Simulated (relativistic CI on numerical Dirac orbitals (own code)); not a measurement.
Method of calculation: Dirac-Coulomb-Breit CI, separate exchange-only KLI orbitals for each configuration, model QED (radiative potential, 1s self-energy scaled to tabulated hydrogen-like ionisation energies up to Z = 110 and extrapolated), unscaled Slater integrals (own radial code, finite nucleus).

The strongest absorption lines from the ground level of an ion, among the configurations computed and to levels below about 776 eV (vacuum wavelength in nm, gf): 2.1119 (2.5), 2.1136 (2.9), 2.2319 (6), 2.3120 (1.8), 4.1354 (7.9), 4.6601 (2.1), 4.7491 (3.9), 4.8516 (2.5).

Which ion is it?
A. Nh44+
B. Ts48+
C. Ts50+
D. Mt40+

B. Ts48+ has 69 electrons and the ground level 5s2 5p6 5d 2D_3/2; the strongest line goes to 5s2 5p6 5f 2F°_5/2. The pattern of lines fixes the number of electrons, and along that sequence the line energies rise steadily with the charge (about as its square where n changes within one kind of shell, about linearly where n is kept but much faster in heavy ions where fine structure, which grows about as Z⁴, sets the gap, and irregularly where shells cross), which fixes Z. Configurations outside the model, such as inner-shell arrays, can give stronger lines. At this charge energies of transitions that change n are usually good to better than 1 %, and those within a shell (Δn = 0) to a few per cent.

LS names give the leading component of a level, which can be under half, so a name can repeat, a term be missing and a line seem to break the LS rules.

The run behind this took 3 s on one thread of Arm Neoverse N1. The host was shared, so the time is rough.
